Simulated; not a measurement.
Cost and result up the ladder for Cu(CNMe)(OH) (C₂H₄CuNO) (9 atoms). Total charge 0; singlet. Geometry: PBE0-D4/def2-SVP.

```xyz
9

Cu   -1.6387    0.1732   -1.4026
C    -0.3152   -0.0313   -0.1933
N     0.5503   -0.1519    0.5820
C     1.5889   -0.2992    1.5160
H     1.3650   -1.1323    2.1984
H     1.7011    0.6231    2.1047
H     2.5360   -0.5086    0.9973
O    -2.9741    0.3302   -2.5641
H    -2.8133    0.9966   -3.2385
```

The program on 4 threads of Arm Neoverse V1 on a shared host. Times are rough, and most runs start from the orbitals of an earlier one. ωB97M-V/def2-TZVP serves as the yardstick here, not as an exact answer. Differences are given only for rows in sets of like size (and for xTB, whose basis is part of the method), since another set adds its own error. Binding counts from free atoms at the same level (Cu doublet, C triplet, N quartet, H doublet, O triplet; other spins of the atoms weren't run), without zero-point energy or a counterpoise term.

The 6-31G sets use Cartesian d functions. B3LYP takes the VWN-RPA correlation.

```json
{"level": "HF/6-31G", "functions": "73", "wall time": "0.4 s"}
{"level": "PBE-D4/def2-SVP", "functions": "107", "wall time": "1.1 s"}
{"level": "B3LYP-D4/6-31G", "functions": "73", "wall time": "1.1 s"}
{"level": "BLYP-D4/def2-TZVP", "functions": "193", "wall time": "2.3 s"}
{"level": "revPBE-D4/def2-TZVP", "functions": "193", "wall time": "2.6 s"}
{"level": "PBE-D4/def2-TZVPD", "functions": "235", "wall time": "2.7 s"}
{"level": "BHLYP-D4/def2-TZVP", "functions": "193", "wall time": "3 s"}
{"level": "CAM-B3LYP-D4/def2-TZVP", "functions": "193", "wall time": "3 s"}
{"level": "PBE0-D4/def2-TZVPD", "functions": "235", "wall time": "3.4 s"}
{"level": "PBE0-D4/def2-TZVP (with forces)", "functions": "193", "wall time": "3.7 s"}
{"level": "r2SCAN-D4/def2-TZVP", "functions": "193", "wall time": "3.8 s"}
{"level": "r2SCAN-D4/def2-TZVPD", "functions": "235", "wall time": "5.5 s"}
{"level": "ωB97M-V/def2-TZVP", "functions": "193", "wall time": "8 s"}
{"level": "B97M-V/def2-TZVP", "functions": "193", "wall time": "9 s"}
```

Estimate what each level gives for the binding energy per atom (eV).


```json
{"level": "HF/6-31G", "binding energy per atom (eV)": "2.51", "difference from ωB97M-V/def2-TZVP (eV)": "–"}
{"level": "PBE-D4/def2-SVP", "binding energy per atom (eV)": "4.18", "difference from ωB97M-V/def2-TZVP (eV)": "–"}
{"level": "B3LYP-D4/6-31G", "binding energy per atom (eV)": "3.98", "difference from ωB97M-V/def2-TZVP (eV)": "–"}
{"level": "BLYP-D4/def2-TZVP", "binding energy per atom (eV)": "4.02", "difference from ωB97M-V/def2-TZVP (eV)": "0.07"}
{"level": "revPBE-D4/def2-TZVP", "binding energy per atom (eV)": "3.99", "difference from ωB97M-V/def2-TZVP (eV)": "0.03"}
{"level": "PBE-D4/def2-TZVPD", "binding energy per atom (eV)": "4.13", "difference from ωB97M-V/def2-TZVP (eV)": "0.18"}
{"level": "BHLYP-D4/def2-TZVP", "binding energy per atom (eV)": "3.72", "difference from ωB97M-V/def2-TZVP (eV)": "-0.23"}
{"level": "CAM-B3LYP-D4/def2-TZVP", "binding energy per atom (eV)": "3.96", "difference from ωB97M-V/def2-TZVP (eV)": "0.01"}
{"level": "PBE0-D4/def2-TZVPD", "binding energy per atom (eV)": "3.95", "difference from ωB97M-V/def2-TZVP (eV)": "0.00"}
{"level": "PBE0-D4/def2-TZVP (with forces)", "binding energy per atom (eV)": "3.94", "difference from ωB97M-V/def2-TZVP (eV)": "-0.01"}
{"level": "r2SCAN-D4/def2-TZVP", "binding energy per atom (eV)": "3.99", "difference from ωB97M-V/def2-TZVP (eV)": "0.04"}
{"level": "r2SCAN-D4/def2-TZVPD", "binding energy per atom (eV)": "4.00", "difference from ωB97M-V/def2-TZVP (eV)": "0.04"}
{"level": "ωB97M-V/def2-TZVP", "binding energy per atom (eV)": "3.95", "difference from ωB97M-V/def2-TZVP (eV)": "0.00"}
{"level": "B97M-V/def2-TZVP", "binding energy per atom (eV)": "3.95", "difference from ωB97M-V/def2-TZVP (eV)": "0.00"}
```
